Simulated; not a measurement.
Values are calculated unless marked as measured or tabulated.
Exchange energies: the exact (Fock) value of the Kohn-Sham orbitals and density-functional approximations, in hartree. Species: Ac2+ [Rn] 7s1; Sr [Kr] 5s2; Cu6+ [Ar] 3d5; Rf3+ [Rn] 5f14 7s1. Level of theory: non-relativistic Kohn-Sham, exchange-only PBE, spin-polarised, spherical densities, point nucleus (a radial shooting solver on a logarithmic mesh with Libxc functionals). Every spin shell is full or empty, so the densities are truly spherical. Functionals are evaluated on that one density, not self-consistently.

functional      Ac2+        Sr      Cu6+      Rf3+
exact       -408.021  -101.839  -62.4752  -527.239
LDA          -393.04   -96.315   -58.460   -509.57
B88          -408.11   -101.90   -62.459   -527.62
PBEsol       -400.82   -99.311   -60.651   -518.85
RPBE         -406.92   -101.67   -62.366   -526.12
PW86         -406.13   -101.85   -62.531   -524.86
G96          -409.78   -102.17   -62.604   -529.87
EV93         -405.63   -101.77   -62.680   -524.35
APBE         -408.78   -102.26   -62.717   -528.36
TPSS         -406.01   -101.70   -62.448   -524.77
SCAN         -408.02   -102.08   -62.614   -527.24
r2SCAN       -407.04   -101.79   -62.443   -526.05
MS2          -405.13   -101.38   -62.274   -523.74
Tao-Mo       -404.47   -101.14   -62.119   -522.99
TASK         -400.72   -99.352   -60.859   -518.68

Timing: 4 timed runs behind this took 0.21 to 0.51 s of wall time each, on one thread (processor not recorded).
